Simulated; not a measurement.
The numbers below are computed, except where a source is named.
All-electron atom: the francium ion Fr15+ in [Xe] 4f14 5d4 (the NIST ground configuration). Code: a radial shooting solver on a logarithmic mesh with Libxc functionals. Model: scalar-relativistic Kohn-Sham, SCAN, spin-unpolarised, spherical densities, finite nucleus; meta-GGA in the generalised Kohn-Sham scheme; Fermi nuclear charge, rms radius 5.6951 fm. Some entries of the table are withheld. Estimate them.

| orbital | occ. | eigenvalue (eV) | <r^2> (bohr^2) | <r> (bohr) |
|---|---|---|---|---|
| 1s | 2 | -101714.7 | 0.0003057 | 0.01480 |
| 2s | 2 | -18878.31 | 0.004596 | 0.06219 |
| 2p | 6 | -16004.64 | 0.004004 | 0.05718 |
| 3s | 2 | -4885.651 | 0.02942 | 0.1603 |
| 3p | 6 | -4071.703 | 0.03098 | 0.1634 |
| 3d | 10 | -3301.761 | 0.02575 | 0.1484 |
| 4s | 2 | -1401.496 | 0.1377 | (1) |
| 4p | 6 | -1133.430 | 0.1585 | 0.3738 |
| 4d | 10 | -841.5480 | 0.1746 | 0.3895 |
| 4f | 14 | -525.9253 | 0.1812 | 0.3926 |
| 5s | 2 | -491.3280 | 0.5922 | 0.7292 |
| 5p | 6 | -407.2635 | 0.7215 | 0.8040 |
| 5d | 4 | -309.6241 | (2) | 0.9094 |

Answer. 
(1) 4s <r> (bohr): 0.3495
(2) 5d <r^2> (bohr^2): 0.9287

The run behind this took 0.15 s on one thread (processor not recorded).
